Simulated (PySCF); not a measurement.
Be(Br)(iPr) (C3H7BeBr), SMILES [Br][Be][CH](C)C. Atoms are numbered in the order given.

```xyz
12

Be    -0.2079    -0.2122     0.0000
Br     1.7447     0.0278     0.0000
C     -1.8833    -0.4108     0.0000
C     -2.5440     0.1621     1.2690
C     -2.5440     0.1621    -1.2690
H     -2.0594    -1.5066     0.0000
H     -3.6337    -0.0224     1.2719
H     -2.4043     1.2549     1.3401
H     -2.1344    -0.2812     2.1921
H     -2.1344    -0.2812    -2.1921
H     -3.6337    -0.0224    -1.2719
H     -2.4043     1.2549    -1.3401
```

The structure is a stationary point at ωB97X-D3(BJ)/def2-SVP. The structure was generated by enumeration; whether it is a known compound was not checked. Other conformers were not sampled.

Two levels are set side by side: PBE/pcSseg-1 (PySCF) and PBE0/pcSseg-1 (PySCF). GIAO shifts against TMS (¹H), TMS (¹³C) at the same level; non-relativistic, no solvent, atoms listed together averaged. Without spin–orbit terms, shifts of atoms bonded to Cl or Br come out too high at both levels. Differences are taken from unrounded values.

| quantity | PBE0 | PBE | PBE minus PBE0 |
|---|---|---|---|
| δ(¹³C) of C3 (ppm) | 13.7 | 16.7 | 3.0 |
| δ(¹³C) of C4, C5 (ppm) | 21.7 | 22.7 | 1.0 |
| δ(¹H) of H6 (ppm) | 0.62 | 0.78 | 0.16 |

Rough cost on one machine, each run with all the roots and properties that it gave: PBE0 against PBE within a factor of 2.
